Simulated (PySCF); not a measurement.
Species: C3H6Se.
Atom-mapped SMILES: `[CH2:1]1[CH2:2][Se:3][CH2:4]1` (hydrogens: H5, H6 on C1; H7, H8 on C2; H9, H10 on C4)

Cartesian coordinates in Å at the PBE0-D3(BJ)/def2-SVP level; atoms count from 1:
```xyz
10
C3H6Se angstrom
C     -0.072    0.747   -0.019
C     -1.229   -0.202    0.320
Se     0.023   -1.558    1.026
C      1.086   -0.259   -0.019
H      0.064    1.479    0.791
H     -0.196    1.309   -0.960
H     -1.758   -0.590   -0.562
H     -1.961    0.164    1.052
H      1.320   -0.667   -1.012
H      2.014    0.065    0.470
```

Level of theory: PySCF, TDDFT B3LYP/def2-SVPD, vertical, gas phase, core orbitals frozen in the response. Relativistic effects, spin–orbit coupling among them, are left out although an element past zinc is present.

Computed states:

| state | E (eV) | f |
| --- | --- | --- |
| S1 | 3.76 | 0.0001 |
| S2 | 5.17 | 0.020 |
| S3 | 5.38 | 0.028 |
| S4 | 5.85 | 0.040 |
| S5 | 6.14 | 0.038 |
| S6 | 6.40 | 0.0000 |

Broadening: Gaussians 0.5 eV wide at half height, area fixed by f = 4.319×10⁻⁹ ∫ε dν̃. The width is an assumption, not a result. The curve ends short of the highest state used, and states not computed would add to its high-energy end.

Question: Give the broadened spectrum and its maxima.

Answer: 
(E (eV), ε (L mol⁻¹ cm⁻¹)): (3.01, 0), (3.14, 0), (3.26, 0), (3.38, 1), (3.50, 1), (3.62, 2), (3.74, 3), (3.86, 2), (3.98, 2), (4.10, 1), (4.22, 0), (4.35, 1), (4.47, 5), (4.59, 26), (4.71, 109), (4.83, 340), (4.95, 805), (5.07, 1463), (5.19, 2084), (5.31, 2382), (5.43, 2312), (5.55, 2189), (5.68, 2419), (5.80, 2923)

Maxima: 232 nm (5.34 eV), ε about 2400, made up of S2 (33%) and S3 (62%) (ε in L mol⁻¹ cm⁻¹; maxima over ε = 5, shares over 10%). At its high-energy end, 5.80 eV, the curve is still rising (ε about 2900, from S4 and S5).

Question: On this curve, what absorbance would a 10⁻⁴ mol/L sample give at 280 nm over a 1 cm path?

Answer: 280 nm is 4.428 eV, where ε is about 2.3 L mol⁻¹ cm⁻¹, so A = ε c l ≈ 0.00023 (Beer–Lambert, with the gas-phase spectrum and the assumed width).

Question: Coming from long wavelengths, where does ε first pass 100 L mol⁻¹ cm⁻¹?

Answer: At about 264 nm (4.70 eV), 0.94 eV above S1.

Question: What would ε be at 5.34 eV, the highest of these maxima, with half the width (0.25 eV)?

Answer: About 3400 L mol⁻¹ cm⁻¹ against 2390, a factor of about 1.4; a lone state at its own centre would give exactly 2.

Timing: the TDDFT B3LYP/def2-SVPD run behind this (10 atoms in its input) needed 9 s of wall time on one thread of Intel Xeon 6975P-C, with a peak memory of 0.7 GiB. The host was shared, so the time is rough.
